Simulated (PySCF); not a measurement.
**How methods differ on the fine-structure interval of Bh⁹⁰⁺**

Bh⁹⁰⁺ [Ne] 3s2 3p5 [3p1/2^2 3p3/2^3, M_J = 3/2] → Bh⁹⁰⁺ [Ne] 3s2 3p5 [3p1/2^1 3p3/2^4, M_J = 1/2], as a difference of total energies. Calculation: PySCF 2.14, in an even-tempered Gaussian basis (17 s from 42 bohr⁻², ratio 2.4; 15 p from 54 bohr⁻², ratio 2.4; 4 d from 180 bohr⁻², ratio 2.6; 4 f from 280 bohr⁻², ratio 2.6); the two-component X2C-1e Hamiltonian. Correlated levels: 1s2 frozen; the 48 highest virtual spinors dropped. "Screened" scales the spin-orbit matrix elements by Boettger's factors to mimic the two-electron term; Breit and QED terms are absent.

```tsv
method	fine-structure interval (cm⁻¹)
GHF (screened spin-orbit)	18448000
GMP2 (screened spin-orbit)	18446000
GHF (bare spin-orbit)	18919000
```
